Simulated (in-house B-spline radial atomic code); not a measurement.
Whole-atom quantities along the 1-electron series, configuration 1s1. Computed with an all-electron radial atomic-structure program (B-spline basis): non-relativistic Hartree-Fock, average of the configuration, point nuclei.

For ions that NIST doesn't list, the configuration is carried over from the isoelectronic series.

This level leaves out relativity, spin-orbit splitting included, which matters for heavy ions.

```json
{"ion": "Rg110+", "Z": "111", "E/Z² (Eh)": "-0.5", "Σ<r²> (bohr²)": "0.00024349", "n(0)/Z³ (bohr⁻³)": "0.31831", "Lamb diamagnetic shielding (ppm)": "1970.3"}
{"ion": "Cn111+", "Z": "112", "E/Z² (Eh)": "?", "Σ<r²> (bohr²)": "?", "n(0)/Z³ (bohr⁻³)": "?", "Lamb diamagnetic shielding (ppm)": "?"}
{"ion": "Fl113+", "Z": "114", "E/Z² (Eh)": "-0.5", "Σ<r²> (bohr²)": "0.00023084", "n(0)/Z³ (bohr⁻³)": "0.31831", "Lamb diamagnetic shielding (ppm)": "2023.55"}
{"ion": "Mc114+", "Z": "115", "E/Z² (Eh)": "-0.5", "Σ<r²> (bohr²)": "0.00022684", "n(0)/Z³ (bohr⁻³)": "0.31831", "Lamb diamagnetic shielding (ppm)": "2041.3"}
{"ion": "Lv115+", "Z": "116", "E/Z² (Eh)": "?", "Σ<r²> (bohr²)": "?", "n(0)/Z³ (bohr⁻³)": "?", "Lamb diamagnetic shielding (ppm)": "?"}
{"ion": "Ts116+", "Z": "117", "E/Z² (Eh)": "-0.5", "Σ<r²> (bohr²)": "0.00021915", "n(0)/Z³ (bohr⁻³)": "0.31831", "Lamb diamagnetic shielding (ppm)": "2076.8"}
{"ion": "Og117+", "Z": "118", "E/Z² (Eh)": "-0.5", "Σ<r²> (bohr²)": "0.00021546", "n(0)/Z³ (bohr⁻³)": "0.31831", "Lamb diamagnetic shielding (ppm)": "2094.55"}
```

(1) Fill in the row of Cn111+.

(2) Fill in the row of Lv115+.

(3) With what power of Z does the column «Σ<r²> (bohr²)» change over this range?

Results:

(1) E/Z² (Eh): -0.5; Σ<r²> (bohr²): 0.00023916; n(0)/Z³ (bohr⁻³): 0.31831; Lamb diamagnetic shielding (ppm): 1988.05.

(2) E/Z² (Eh): -0.5; Σ<r²> (bohr²): 0.00022295; n(0)/Z³ (bohr⁻³): 0.31831; Lamb diamagnetic shielding (ppm): 2059.05.

(3) A fit of the logarithm of its size against log Z from Z = 111 to 118 has slope -2.00. Unscreened non-relativistic hydrogenic orbitals would give -2.

Timing: 7 timed runs behind this took 0.01 to 0.02 s of wall time each (median 0.02 s), on one thread (processor not recorded).
